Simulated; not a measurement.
Pa2+, 89 electrons, occupied as [Xe] 4f14 5d10 5f2 6s1.75 6p6 6d1 7s0.25 (fractional occupations, a model configuration).

Calculated with a radial shooting solver on a logarithmic mesh with Libxc functionals: Dirac Kohn-Sham, LDA (Slater exchange, Perdew-Zunger correlation), spin-unpolarised, spherical densities, finite nucleus; open shells fill j = l - 1/2 first; Fermi nuclear charge, rms radius 5.6995 fm.

Energy parts (hartree):
total: -27271.6290
kinetic: 33150.8904
electron-nucleus: -70124.6629
Hartree: 10156.8069
exchange-correlation: -454.6634

Orbitals (lengths in bohr, moments of r in powers of bohr; r(max) is where P^2 peaks; r(90%) holds 90 % of the orbital's charge):
orbital  occ.  eigenvalue (hartree)   <1/r>  r(90%)    r(max)      <r>  small-component weight
1s1/2       2             -4136.502   120.0  0.0257  0.008297  0.01389                1.24e-01
2s1/2       2             -769.8749   30.28  0.0909   0.04942  0.05754                2.92e-02
2p1/2       2             -743.0624   30.27  0.0788   0.03533  0.04662                2.93e-02
2p3/2       4             -609.9849   22.50  0.0922   0.04414  0.05671                2.49e-02
3s1/2       2             -193.9561   11.03   0.221    0.1394   0.1498                9.99e-03
3p1/2       2             -181.5708   10.95   0.213    0.1290   0.1407                9.96e-03
3p3/2       4             -151.0063   8.898   0.238    0.1466   0.1589                8.66e-03
3d3/2       4             -130.9533   8.805   0.213    0.1127   0.1370                8.55e-03
3d5/2       6             -124.7089   8.385   0.220    0.1174   0.1424                8.23e-03
4s1/2       2             -49.38286   4.729   0.467    0.3104   0.3260                3.61e-03
4p1/2       2             -43.79070   4.624   0.471    0.3063   0.3244                3.51e-03
4p3/2       4             -35.85825   3.914   0.521    0.3406   0.3608                3.01e-03
4d3/2       4             -26.82868   3.734   0.531    0.3285   0.3580                2.80e-03
4d5/2       6             -25.36450   3.586   0.546    0.3384   0.3690                2.68e-03
4f5/2       6             -13.49632   3.315   0.559    0.2884   0.3597                2.34e-03
4f7/2       8             -13.11883   3.260   0.567    0.2927   0.3652                2.29e-03
5s1/2       2             -11.27736   2.092   0.965    0.6472   0.6827                1.15e-03
5p1/2       2              -9.11684   1.981    1.01    0.6665   0.7111                1.06e-03
5p3/2       4              -7.25867   1.718    1.13    0.7390   0.7910                8.84e-04
5d3/2       4              -4.08202   1.493    1.30    0.8027   0.8914                6.94e-04
5d5/2       6              -3.80823   1.438    1.34    0.8269   0.9200                6.56e-04
5f5/2       2              -0.60543  0.8885    2.45     1.101    1.506                2.72e-04
5f7/2       0              -0.57827  0.8654    2.52     1.123    1.547                2.60e-04
6s1/2    1.75              -2.18221  0.8828    2.14     1.383    1.507                2.79e-04
6p1/2       2              -1.55873  0.7823    2.42     1.511    1.683                2.23e-04
6p3/2       4              -1.24958  0.6758    2.75     1.704    1.909                1.74e-04
6d3/2       1              -0.55443  0.4670    4.03     2.286    2.712                8.35e-05
6d5/2       0              -0.52985  0.4488    4.17     2.374    2.812                7.74e-05
7s1/2    0.25              -0.55858  0.3590    5.00     3.235    3.532                5.45e-05

The highest occupied level is 6d3/2 at -15.087 eV. The configuration is held as typed, so some empty levels lie below it. The electron density at the nucleus is 5.698e+06 e/bohr^3. Summed over all electrons, <r^2> = 64.19 bohr^2, which gives a Langevin (diamagnetic) susceptibility term of -50.8 x 10^-6 cm^3/mol.

The run behind this needed 0.21 s of wall time on one thread (processor not recorded).
